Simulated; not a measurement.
The numbers below are computed, except where a source is named.
Rh4+, configuration [Kr] 4d3 5s2 (not the ground configuration). Level of theory: scalar-relativistic Kohn-Sham, PBE, spin-polarised, spherical densities, finite nucleus; open shells are filled with parallel spins first (spin-orbit coupling, left out, can overturn this in heavy ions); Fermi nuclear charge, rms radius 4.4945 fm (a radial shooting solver on a logarithmic mesh with Libxc functionals).

Local quantities along the radius. ELF = 1/(1 + alpha^2) is the electron localisation function; alpha = (tau - tau_W)/tau_unif compares the Pauli kinetic energy density with that of the uniform gas (summed over spins); s = |grad rho|/(2 (3 pi^2)^(1/3) rho^(4/3)) is the reduced gradient; 4 pi r^2 rho is in e/bohr. tau is taken from the large components.

r (bohr)	ELF	alpha	s	4 pi r^2 rho
0.002935	0.999	0.02462	0.5197	6.835
0.003883	0.999	0.02728	0.5011	10.65
0.005138	0.999	0.03167	0.4945	16.14
0.006798	0.998	0.03895	0.4994	23.59
0.008923	0.997	0.05105	0.5162	32.59
0.01181	0.995	0.07383	0.5476	42.76
0.01562	0.986	0.1197	0.5956	51.82
0.0205	0.955	0.2175	0.6579	56.90
0.02713	0.828	0.4552	0.7223	56.34
0.0359	0.518	0.9649	0.7184	51.56
0.04712	0.316	1.472	0.5442	49.08
0.06234	0.414	1.189	0.3201	55.38
0.08249	0.679	0.6877	0.3035	67.70
0.1091	0.764	0.5560	0.4303	71.25
0.1433	0.567	0.8745	0.5568	58.96
0.1895	0.293	1.554	0.4159	46.77
0.2508	0.508	0.9835	0.2075	51.87
0.3292	0.762	0.5588	0.3391	56.02
0.4356	0.691	0.6694	0.6190	38.81
0.5763	0.244	1.762	0.7384	18.66
0.7564	0.387	1.257	0.3200	14.38
1.001	0.757	0.5665	0.4817	13.42
1.324	0.548	0.9090	0.8397	7.630
1.752	0.249	1.736	1.014	3.287
2.3	0.439	1.131	1.215	1.575
3.043	0.781	0.5293	2.430	0.5037
4.026	0.840	0.4359	6.609	0.06582
5.285	0.601	0.8147	25.02	0.002748

On this mesh the ELF has minima near r = 0.047, 0.19, 0.66, 1.8 bohr, which separate the shells, and maxima near 0.11 (0.76), 0.38 (0.77), 1.0 (0.76), 4.0 (0.84).

The run behind this took 0.25 s of wall time on one thread of Arm Neoverse N1. The host was shared, so the time is rough.
